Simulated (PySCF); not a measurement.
Some computed properties have been withheld. Give your best values.

Compound: PhCHF2, C₇H₆F₂.
Structure used (PBE0-D3(BJ)/def2-SVP), in Å, numbered top down from 1:
```
atom  x, y, z in Å
F1     2.5642   -0.5018    1.3473
C2     2.1924   -0.0629    0.1209
F3     2.7014   -0.9369   -0.7776
C4     0.6977   -0.0018    0.0139
C5    -0.0379   -1.1848   -0.1013
C6    -1.4266   -1.1346   -0.1624
C7    -2.0862    0.0947   -0.1084
C8    -1.3545    1.2747    0.0039
C9     0.0376    1.2251    0.0636
H10    2.6640    0.9215   -0.0467
H11    0.4863   -2.1417   -0.1504
H12   -2.0010   -2.0595   -0.2540
H13   -3.1772    0.1311   -0.1573
H14   -1.8682    2.2379    0.0428
H15    0.6149    2.1502    0.1499
```

```tsv
property	level	value
point group	PBE0-D3(BJ)/def2-SVP	?
rotational constants A, B, C	PBE0-D3(BJ)/def2-SVP	3.637, 1.088, 0.968 GHz
dipole moment	B3LYP/def2-SVPD	2.45 D
HOMO energy	B3LYP/def2-SVPD	-7.48 eV
LUMO energy	B3LYP/def2-SVPD	-1.08 eV
lowest singlet excitation	TDDFT B3LYP/def2-SVPD	5.34 eV (232 nm, f = 0.002)
strongest line among the 10 lowest singlet transitions	TDDFT B3LYP/def2-SVPD	S4 at 6.95 eV (178 nm, f = 0.599)
lowest triplet excitation (Tamm–Dancoff)	TDA B3LYP/def2-SVPD	?
static isotropic polarisability	B3LYP/def2-SVPD	81.5 au
vertical ionisation energy	ΔSCF B3LYP/def2-SVPD	9.59 eV
electronic spatial extent ⟨r²⟩ about the centre of nuclear charge	B3LYP/def2-SVPD	1187 bohr²
13C chemical shifts (computed TMS as zero) by class	GIAO CAM-B3LYP/pcSseg-1	145.9 (C4), 140.3 (C7), 137.7 (C6/C8), 136.0 (C5/C9), 120.8 (C2) ppm
1H chemical shifts (computed TMS as zero) by class	GIAO CAM-B3LYP/pcSseg-1	?
isotropic shieldings of nuclei other than C and H, by class	GIAO CAM-B3LYP/pcSseg-1	295 (F1/F3) ppm
largest of the computed one-bond spin–spin couplings (means over like bonds)	B3LYP/pcJ-1, spin–dipole term left out for some pairs	19F–13C -297.1 (F1–C2 and 1 like it), 13C–1H +185.8 (C2–H10), 13C–1H +168.4 (C6–H12 and 1 like it), 13C–1H +167.6 (C7–H13), 13C–1H +167.3 (C5–H11 and 1 like it) Hz
core binding energies	ΔSCF SCAN, pcX-2 on the ionised atom, pcseg-1 elsewhere, spin-free X2C	C1s 290.6 (C5/C9), C1s 290.6 (C7), C1s 290.6 (C6/C8), C1s 290.8 (C4), C1s 295.5 (C2), F1s 692.8 (F1/F3) eV
```

Gas-phase values; electronic properties from PySCF, density fitting. Isolated species at its PBE0-D3(BJ)/def2-SVP geometry (one conformer only). NMR classes are plain means over equivalent atoms (diastereotopic ones count apart unless rotation or inversion swaps them), as if these changed places fast; in this geometry the members of some classes differ.

(1) Give the point group.

(2) Give the 1H chemical shifts (computed TMS as zero) by class.

(3) Give the lowest triplet excitation (Tamm–Dancoff).

## Answers

(1) C1.

(2) 7.69 (H11/H15), 7.57 (H13), 7.57 (H12/H14), 6.40 (H10) ppm.

(3) 4.10 eV.

The dipole equals about 8.2 × 10⁻³⁰ C·m (1 D = 3.33564 × 10⁻³⁰ C·m). The vertical singlet–triplet gap S1 − T1 is 1.24 eV (TDDFT singlet less Tamm–Dancoff triplet; S1: HOMO−1→LUMO, weight 0.29, beside HOMO→LUMO, weight 0.27; T1: HOMO→LUMO, weight 0.38, beside HOMO−1→LUMO, weight 0.25). No computed singlet falls in the visible range (750 to 380 nm, 1.65 to 3.26 eV); S1 lies 2.08 eV above its blue end. The largest Löwdin shares of the LUMO are 0.21 on C7, 0.20 on C4, 0.14 on C5 and 0.12 on C8. The rotational constants make it an asymmetric top with κ = (2B − A − C)/(A − C) = -0.91, nearer the prolate limit (−1). With B = h/(8π²I), that is 505.379 GHz u Å² over I, the principal moments of inertia are 138.9, 464.3 and 521.9 u Å² (most abundant isotopes); the inertial defect Ic − Ia − Ib is -81.3 u Å² (zero for a rigid planar frame, negative otherwise).

Cost: 5 timed runs behind this (inputs of 15 atoms) took 30 s to 3.2 min of wall time each (median 74 s), on one thread (processor not recorded). Among them: CAM-B3LYP/pcSseg-1 NMR shielding, 30 s; B3LYP/pcJ-1 indirect spin-spin coupling, 73 s; PBE0-D3(BJ)/def2-SVP geometry optimisation, 74 s; TDDFT B3LYP/def2-SVPD, 3.2 min. Each time covers all that its run computed.
